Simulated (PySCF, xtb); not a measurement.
Al(H)(OH)2(MeCN) (C2H6AlNO2), SMILES CC#N.[OH][AlH][OH] (of its parts, which are bonded in the computed structure), neutral, multiplicity 1. One conformer was computed; it need not be the lowest.

Harmonic wavenumbers (cm⁻¹) from xtb with GFN2-xTB at its own minimum, in rising order: 7, 25, 70, 166, 173, 229, 291, 337, 373, 383, 402, 416, 424, 589, 674, 751, 933, 986, 993, 1011, 1357, 1401, 1402, 1897, 2397, 3013, 3018, 3020, 3808, 3809.

What does PBE-D3(BJ)/def2-SVP in PySCF 2.14.0 give at its own minimum? (Estimate from the structure and the level; the computed values follow.)

6, 51, 66, 126, 189, 227, 258, 289, 323, 398, 404, 552, 607, 653, 687, 741, 852, 969, 993, 994, 1329, 1379, 1379, 1857, 2355, 2987, 3087, 3088, 3796, 3804. Paired by order, the mean absolute difference is 36 cm⁻¹ and the zero-point energies are 49.1 and 49.2 kcal/mol.
